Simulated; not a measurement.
Consider the β-hydride elimination: `C[O][Ga]([SH])[O]C` → `C[O][GaH][SH]` + `C=O`.

Isolated molecules relaxed with PBE0-D4/def2-TZVP; ΔE leaves out vibrations. CBS: MP2 limit from def2 TZ/QZ plus the TZ coupled-cluster correction, frozen cores. This one scheme is used for every species. Functionals use def2-TZVPP. B3LYP here is the variant with VWN-RPA as its local correlation; programs differ in this. For Ga outer-core shells are correlated without core-valence functions, which leaves a few kJ/mol of doubt a bond. Scalar relativity is left out up to krypton. Each species was taken in one conformer, which may not be the lowest.

```json
{"level": "PBE-D4", "ΔE (kJ/mol)": "146.6", "difference from CCSD(T)/CBS": "-9.6"}
{"level": "r2SCAN-D4", "ΔE (kJ/mol)": "157.7", "difference from CCSD(T)/CBS": "1.5"}
{"level": "PBE0-D4", "ΔE (kJ/mol)": "159.1", "difference from CCSD(T)/CBS": "2.9"}
{"level": "B3LYP-D4", "ΔE (kJ/mol)": "145.3", "difference from CCSD(T)/CBS": "-10.9"}
{"level": "ωB97X-V", "ΔE (kJ/mol)": "156.3", "difference from CCSD(T)/CBS": "0.1"}
{"level": "ωB97M-V", "ΔE (kJ/mol)": "149.9", "difference from CCSD(T)/CBS": "-6.3"}
{"level": "B2PLYP", "ΔE (kJ/mol)": "145.4", "difference from CCSD(T)/CBS": "-10.8"}
{"level": "PBE", "ΔE (kJ/mol)": "139.3", "difference from CCSD(T)/CBS": "-16.9"}
{"level": "r2SCAN", "ΔE (kJ/mol)": "155.4", "difference from CCSD(T)/CBS": "-0.8"}
{"level": "PBE0", "ΔE (kJ/mol)": "152.6", "difference from CCSD(T)/CBS": "-3.6"}
{"level": "B3LYP", "ΔE (kJ/mol)": "133.8", "difference from CCSD(T)/CBS": "-22.4"}
{"level": "HF/def2-TZVPP", "ΔE (kJ/mol)": "132.8", "difference from CCSD(T)/CBS": "-23.4"}
{"level": "MP2/def2-TZVPP", "ΔE (kJ/mol)": "163.6", "difference from CCSD(T)/CBS": "7.4"}
{"level": "SCS-MP2/def2-TZVPP", "ΔE (kJ/mol)": "152.7", "difference from CCSD(T)/CBS": "-3.5"}
{"level": "CCSD/def2-TZVPP", "ΔE (kJ/mol)": "153.2", "difference from CCSD(T)/CBS": "-3.0"}
{"level": "CCSD(T)/def2-TZVPP", "ΔE (kJ/mol)": "153.4", "difference from CCSD(T)/CBS": "-2.8"}
{"level": "HF/def2-QZVPP", "ΔE (kJ/mol)": "132.6", "difference from CCSD(T)/CBS": "-23.6"}
{"level": "MP2/def2-QZVPP", "ΔE (kJ/mol)": "165.2", "difference from CCSD(T)/CBS": "9.0"}
{"level": "SCS-MP2/def2-QZVPP", "ΔE (kJ/mol)": "154.1", "difference from CCSD(T)/CBS": "-2.1"}
{"level": "HF/CBS(def2)", "ΔE (kJ/mol)": "132.6", "difference from CCSD(T)/CBS": "-23.6"}
{"level": "MP2/CBS(def2)", "ΔE (kJ/mol)": "166.4", "difference from CCSD(T)/CBS": "10.2"}
{"level": "CCSD/CBS(def2)", "ΔE (kJ/mol)": "156.0", "difference from CCSD(T)/CBS": "-0.2"}
{"level": "CCSD(T)/CBS", "ΔE (kJ/mol)": "156.2", "difference from CCSD(T)/CBS": "0"}
```

Largest T1 diagnostic among the species: 0.015.

From PBE to PBE0 (25 % exact exchange), in def2-TZVPP and without D4, ΔE moves by +13.3 kJ/mol. The D4 term adds +11.5 kJ/mol with B3LYP and +6.5 kJ/mol with PBE0; it sums over pairs of atoms, weighted by their polarisabilities, and B3LYP, whose exchange is more repulsive, gets the larger term. In def2-TZVPP, CCSD(T) changes the Hartree–Fock value by +20.6 kJ/mol (the triples alone add +0.2 kJ/mol) and MP2 changes it by +30.8 kJ/mol.

CCSD(T)/CBS has its own doubt, a few kJ/mol and more with outer-core shells, so smaller differences from it don't rank the levels.

Wall-clock times of runs on species here (4 to 13 atoms): PBE-D4/def2-TZVPP single point (3 runs), 0.4 to 3.4 s each on 2 to 4 threads, plus one NVIDIA H100 GPU for one of the runs; PBE0-D4/def2-TZVPP single point (3 runs), 0.35 to 3 s each on 2 to 4 threads, plus one NVIDIA H100 GPU for one of the runs; wB97X-V/def2-TZVPP single point (3 runs), 0.95 to 7.5 s each on 2 to 4 threads, plus one NVIDIA H100 GPU for one of the runs; CCSD(T)/def2-TZVPP single point (3 runs), 1 s to 2.1 min each on 2 to 4 threads, plus one NVIDIA H100 GPU for one of the runs; MP2/def2-QZVPP single point (2 runs), 5.5 to 21 s each on 2 to 4 threads, plus one NVIDIA H100 GPU for one of the runs; PBE0-D4/def2-TZVP relaxation (3 runs), 4.1 to 92 s each on 2 to 4 threads, plus one NVIDIA H100 GPU for one of the runs. The processor was AMD EPYC 7R13 (where recorded). Some hosts and some GPUs were shared, and the program was a development build.
